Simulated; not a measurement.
Reactions of FGaH₄OSSi, SMILES `[OH][Ga]([SH])[SiH2]F`.

Calculated with an electronic-structure code (gas phase, PBE0-D4/def2-TZVP geometries, no zero-point term in ΔE). CCSD(T)/CBS adds triple-zeta CCSD(T) − MP2 to the extrapolated MP2 energy (def2 sets, frozen cores). This one scheme is used for every species. Functionals use def2-TZVPP. Elements past krypton have def2 core potentials. For Br, Ga, Sn, Te outer-core shells are correlated without core-valence functions, which leaves a few kJ/mol of doubt a bond. Scalar relativity is left out up to krypton. One conformer a species, not always the lowest.

```
                                                                                   reaction  B2PLYP (eV)  HF/CBS(def2) (eV)  ωB97M-V (eV)  r2SCAN-D4 (eV)
                           `[OH][Ga]([SH])[SiH2]F` + HBr → `[OH][Ga]([SH])[Br]` + `F[SiH3]`        -1.21              -1.46         -1.17           -1.14
`[OH][Ga]([SH])[SiH2]F` + `C[N](C)[AlH][Cl]` → `C[N](C)[Ga]([OH])[SH]` + `F[SiH2][AlH][Cl]`         0.90               0.83          0.93            0.91
  `[OH][Ga]([SH])[SiH2]F` + `[CH3][SnH2][Cl]` → `[CH3][SnH2][SiH2]F` + `[OH][Ga]([SH])[Cl]`        -0.25              -0.25         -0.25           -0.25
             `[OH][Ga]([SH])[SiH2]F` + `N[SiH](O)O` → `O[SiH](O)N[SiH2]F` + `[OH][GaH][SH]`        -0.75              -0.89         -0.81           -0.75
          `[OH][Ga]([SH])[SiH2]F` + `NC(F)[TeH]` → `NC([TeH])[SiH2]F` + `[OH][Ga]([F])[SH]`        -1.56              -1.54         -1.53           -1.51
                     `[OH][Ga]([SH])[SiH2]F` + `S=CS` → `[OH][Ga]([SH])[SH]` + `F[SiH2]C=S`        -0.81              -1.06         -0.88           -0.70
`[OH][Ga]([SH])[SiH2]F` + `F[CH2][SnH2][F]` → `F[SiH2][CH2][SnH2][F]` + `[OH][Ga]([F])[SH]`        -2.16              -2.24         -2.16           -2.12
              `[OH][Ga]([SH])[SiH2]F` + `BO[SiH3]` → `[OH][Ga]([SH])[O][SiH3]` + `B[SiH2]F`         1.09               0.94          1.12            1.09
                        `[OH][Ga]([SH])[SiH2]F` + `COC` → `C[O][Ga]([OH])[SH]` + `C[SiH2]F`        -1.38              -1.42         -1.36           -1.35
                           `[OH][Ga]([SH])[SiH2]F` + CH₃NH₂ → `CN[SiH2]F` + `[OH][GaH][SH]`        -0.72              -0.84         -0.76           -0.68
```

(1) Give the CCSD(T)/CBS values in the same order. (Best estimate.)

Largest T1 diagnostic: 0.018, for `S=CS`.

Answers

(1) The program gave: -1.18, 0.82, -0.24, -0.77, -1.61, -0.92, -2.22, 1.04, -1.40, -0.71 eV.

Wall times of runs on species here (2 to 14 atoms): PBE0-D4/def2-TZVPP single point (29 runs), 0.5 to 14 s each on 2 to 4 threads, plus one NVIDIA H100 GPU for 2 of the runs; B97M-V/def2-TZVPP single point (21 runs), 1.4 to 13 s each on 2 to 4 threads; CCSD(T)/def2-TZVPP single point (29 runs), 0.89 s to 4.7 min each on 2 to 4 threads, plus one NVIDIA H100 GPU for 10 of the runs; PBE0-D4/def2-TZVP vibrational analysis (21 runs), 3.5 s to 3.2 min each on 2 to 4 threads. They ran on various AMD EPYC, Arm Neoverse and Intel Xeon processors (where recorded). Some hosts and some GPUs were shared, and the program was a development build.
